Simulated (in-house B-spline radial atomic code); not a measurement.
Orbital energies and mean radii along the 114-electron series, configuration [Rn] 5f14 6d10 7s2 7p2. The effective charge is n√(-2ε), a non-relativistic measure. Computed with an all-electron radial atomic-structure program (B-spline basis): Dirac-Hartree-Fock, average of the configuration, finite nuclei.

For ions that NIST doesn't list, the configuration is carried over from the isoelectronic series.

```
 ion    Z  energy of 7p1/2 (Eh)  mean radius of 7p1/2 (bohr)  energy of 5f7/2 (Eh)  mean radius of 5f7/2 (bohr)  energy of 6p3/2 (Eh)  mean radius of 6p3/2 (bohr)  effective charge of 7p1/2
  Fl  114              -0.35551                       2.7279                -4.062                        0.682               -3.0108                       1.1755                     5.9026
 Mc+  115                     ?                            ?                     ?                            ?                     ?                            ?                          ?
Lv2+  116                     ?                            ?                     ?                            ?                     ?                            ?                          ?
Ts3+  117               -1.5841                       2.0503               -6.6482                       0.6343               -4.9502                       1.0853                      12.46
Og4+  118               -2.0866                       1.9218               -7.6407                      0.62007               -5.7032                       1.0581                       14.3
```

Task: Fill in the row of Mc+.

Result: energy of 7p1/2 (Eh): -0.71279; mean radius of 7p1/2 (bohr): 2.4194; energy of 5f7/2 (Eh): -4.8484; mean radius of 5f7/2 (bohr): 0.66518; energy of 6p3/2 (Eh): -3.5938; mean radius of 6p3/2 (bohr): 1.144; effective charge of 7p1/2: 8.3579.

Task: Fill in the row of Lv2+.

Result: energy of 7p1/2 (Eh): -1.125; mean radius of 7p1/2 (bohr): 2.2096; energy of 5f7/2 (Eh): -5.7152; mean radius of 5f7/2 (bohr): 0.64932; energy of 6p3/2 (Eh): -4.245; mean radius of 6p3/2 (bohr): 1.1139; effective charge of 7p1/2: 10.5.

Task: How does the screening of 7p1/2 change?

Result: Z less the effective charge goes from 108.10 at Z = 114 to 103.70 at Z = 118.

Run times: 5 timed runs behind this took 1.8 to 3.2 s of wall time each (median 2.2 s), on one thread (processor not recorded).
